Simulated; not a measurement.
Reactions of dichlorosilane (DCS).

Calculated with an electronic-structure code (gas phase, PBE0-D4/def2-TZVP geometries, no zero-point term in ΔE). CCSD(T)/CBS adds triple-zeta CCSD(T) − MP2 to the extrapolated MP2 energy (def2 sets, frozen cores). This one scheme is used for every species. DFT in def2-TZVPP. def2 core potentials past Kr. For Ge, Se, Sn outer-core shells are correlated without core-valence functions, which leaves a few kJ/mol of doubt a bond. Scalar relativity is left out up to krypton. One conformer a species, not always the lowest.

| reaction | r2SCAN-D4 (kJ/mol) | MP2/CBS(def2) (kJ/mol) | CCSD(T)/CBS(def2) (kJ/mol) |
| --- | --- | --- | --- |
| `Cl[SiH2]Cl` + `CO[SiH2]N` → `CO[SiH2]N[SiH2]Cl` + HCl | 27 | 25 | 22 |
| `Cl[SiH2]Cl` + `B[N]([GeH3])C=C` → `C=C[N]([GeH3])[SiH2]Cl` + `BCl` | 77 | 75 | 75 |
| `Cl[SiH2]Cl` + `[NH2][GeH2][Cl]` → `Cl[SiH2][NH][GeH2][Cl]` + HCl | 33 | 28 | 26 |
| `Cl[SiH2]Cl` + `C=[CH][AlH][Cl]` → `C=[CH][AlH][SiH2]Cl` + Cl₂ | 442 | 465 | 439 |
| `Cl[SiH2]Cl` + `C=C(N)[O][GeH3]` → `Cl[SiH2][O][GeH3]` + `C=C(N)Cl` | -9 | -18 | -15 |
| `Cl[SiH2]Cl` + H₂Se → `Cl[SiH2][SeH]` + HCl | 40 | 36 | 36 |
| `Cl[SiH2]Cl` + `CS[Si](F)(Cl)Cl` → `F[Si](Cl)(Cl)S[SiH2]Cl` + `CCl` | 50 | 50 | 49 |
| `Cl[SiH2]Cl` + `CO[SiH2]N[SiH2]F` → `CO[SiH2]N[SiH2]Cl` + `F[SiH2]Cl` | -4 | -4 | -3 |
| `Cl[SiH2]Cl` + `NC[SiH3]` → `[SiH3]CN[SiH2]Cl` + HCl | 32 | 30 | 29 |
| `Cl[SiH2]Cl` + `F[Si](F)(F)[SnH3]` → `F[Si](F)(F)[SiH](Cl)Cl` + `[SnH4]` | 29 | 42 | 37 |

Largest T1 diagnostic: 0.013, for `[SnH4]`.

Wall times of runs on species here (2 to 14 atoms): PBE0-D4/def2-TZVPP single point (27 runs), 0.2 to 9 s each on 2 to 4 threads, plus one NVIDIA H100 GPU for 7 of the runs; PBE0-D4/def2-TZVP vibrational analysis (17 runs), 1.5 s to 7.6 min each on 2 to 4 threads, plus one NVIDIA H100 GPU for one of the runs. They ran on various AMD EPYC and Arm Neoverse processors (where recorded). Some hosts and some GPUs were shared, and the program was a development build.
